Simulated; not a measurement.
Basis-set series for CH$_{9}$NSiSn (`[CH3][SnH2][NH][SiH3]`). The species carries charge 0 and has multiplicity 1. Sn: def2 effective core potential. The geometry is a stationary point of PBE0-D4/def2-TZVP. It is one conformer, not always the lowest.

```
functional       basis  functions  energy (Eh)  HOMO (eV)  LUMO (eV)
   PBE0-D4    def2-SVP        117   -601.66265      -6.85       0.27
   PBE0-D4  def2-TZVPP        280   -601.89348      -7.00      -0.16
   ωB97M-V    def2-SVP        117   -601.75088      -9.10       2.02
   ωB97M-V  def2-TZVPP        280   -601.99013      -9.28       1.30
```

Give the rows for def2-QZVPP. (An estimate is asked.)

The calculation gave: 
```
functional       basis  functions  energy (Eh)  HOMO (eV)  LUMO (eV)
   PBE0-D4  def2-QZVPP        536   -601.91211      -7.03      -0.28
   ωB97M-V  def2-QZVPP        536   -602.00776      -9.31       0.97
```

Positive LUMOs are unbound and depend on the basis.

Results of the Gaussian-basis code of the program.

Wall-clock times of runs on this molecule (13 atoms): PBE0-D4/def2-SVP single point, 1.4 s; B97M-V/def2-TZVPP single point, 14 s; wB97M-V/def2-TZVPP single point, 15 s; PBE0-D4/def2-TZVP vibrational analysis, 3.5 min. They ran on 4 threads of Arm Neoverse V1. The hosts were shared, and the program was a development build.
